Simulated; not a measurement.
Question: The radium ion Ra11+ is in [Xe] 4f14 5d(3/2: 4, 5/2: 5). Calculated with a radial shooting solver on a logarithmic mesh with Libxc functionals: Dirac Kohn-Sham, relativistic LDA (MacDonald-Vosko exchange, VWN5 correlation), spin-unpolarised, spherical densities, finite nucleus; Fermi nuclear charge, rms radius of each element as measured or else 0.836 A^(1/3) + 0.57 fm. Sub-shells are occupied by j as written (lower j first in brackets). One electron is removed from 5d5/2, 5d3/2, 5p1/2, 5p3/2 in turn, with full relaxation. Which removal costs least, and what does each cost?

Answer: 5d5/2 228.92 eV; 5d3/2 235.36 eV; 5p3/2 315.41 eV; 5p1/2 356.67 eV. The 5d5/2 electron leaves first.

Timing: 5 timed runs behind this took 0.2 s of wall time each, on one thread (processor not recorded).
